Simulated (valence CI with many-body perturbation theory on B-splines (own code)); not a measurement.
## Cm XXV: key properties

Level of theory: configuration interaction combined with many-body perturbation theory (CI+MBPT): four valence electrons over a frozen Dirac-Fock core [Xe] 4f14, a basis of 9 s, 9 p, 10 d, 8 f, 5 g, 3 h, 1 i functions for each j, with the one-electron correlation potential Σ1 (screened to all orders), the two-electron term Σ2, the three-electron term Σ3, Breit, model QED; selected single and double excitations, second order for the rest (own B-spline code, finite nucleus).

No measured spectrum was set against this ion. As an estimate, terms of the open shell hold to 2 to 4 % of their energy, and close levels can change places. Only levels of the ground parity were solved; by the run's estimate the other parity begins above the list, which can be wrong where configurations are misplaced.

Levels are named by their leading jj configuration (3d3/2^4 stands for four electrons in 3d with j = 3/2), which in mixed levels can hold well under half, so a name can repeat and another be missing.

Rates and lifetimes use the calculated energies. Strong lines usually hold to 10 to 20 %, long lifetimes can be off by a factor of two.

(1) What is the ground level?

(2) What is the ionisation energy?

(3) How well does LS coupling describe the low levels?

(4) Name the longest-lived excited levels whose lifetime is computed, and their main decay.

## Answers

(1) (5d3/2^4) J=0, composition 59 % 5d⁴ ³P + 28 % 5d⁴ ⁵D + 13 % 5d⁴ ¹S.

(2) 658.93 eV; NIST lists 657 ± 4 eV (theoretical).

(3) Among the lowest 20 levels the leading LS term, summed over configurations, holds 48 % on average. For single configurations the figures are 48 % in LS and 95 % in jj coupling. Terms mix most in the J = 4 level at 120470 cm⁻¹, where the leading one holds 28 %.

(4) (5d3/2^3 5d5/2) J=3 at 129450 cm⁻¹ lives 99.3 ms, mostly by M1 to (5d3/2^3 5d5/2) J=4. The lifetime of (5d3/2^3 5d5/2) J=4 is too uncertain to give, and may be longer.

The calculation behind this needed 2.7 min on one thread of Arm Neoverse V2. The host was shared, so the time is rough.
